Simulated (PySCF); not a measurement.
Compound: (Me)3Ti-O-SiH3, C3H12OSiTi (singlet state).
Bonds: Ti1–C2, Ti1–C3, Ti1–C4, Ti1–O5, O5–Si6. Hydrogens: H7, H8, H9 on C2; H10, H11, H12 on C3; H13, H14, H15 on C4; H16, H17, H18 on Si6.

Level of theory: PBE0-D3(BJ)/def2-SVP geometry optimisation, gas phase (PySCF 2.14.0).

Task: List the bond lengths and angles at this level.

Result: 
| bond | length (Å) |
| --- | --- |
| Ti1–C2, Ti1–C3, Ti1–C4 | 2.057 |
| Ti1–O5 | 1.775 |
| C2–H7 and 8 like bonds | 1.104 |
| O5–Si6 | 1.662 |
| Si6–H16, Si6–H17, Si6–H18 | 1.493 |

Bonds in one row agree within 0.01 Å and their mean is given. A selection of angles:
| angle | degrees |
| --- | --- |
| C2–Ti1–C3 | 107.7 |
| C2–Ti1–O5 | 111.1 |
| Ti1–C2–H7 | 108.8 |
| Ti1–C2–H8 | 111.1 |
| H7–C2–H8 | 109.1 |
| Ti1–C4–H14 | 108.4 |
| Ti1–O5–Si6 | 176.8 |
| O5–Si6–H16 | 109.8 |
| H16–Si6–H17 | 109.2 |

Ti1 (titanium bonded to 3 C and O) is tetrahedral (angles from 107.7° to 111.4°). Si6 (silicon bonded to O and 3 H) is tetrahedral (angles from 109.2° to 109.8°). All 3 C–Ti bonds measure 2.057 Å.

Point group: near C3v, missed by 0.24 Å at most; the miss may be what the optimiser left on a soft mode. No PBE0-D3(BJ)/def2-SVP frequencies stand behind this structure, so it isn't proved a minimum.

The PBE0-D3(BJ)/def2-SVP geometry optimisation behind this (18 atoms in its input) took 2 min of wall time on one thread of AMD EPYC 9R45, with a peak memory of 0.69 GiB. The host was shared with other jobs, which can slow a run.
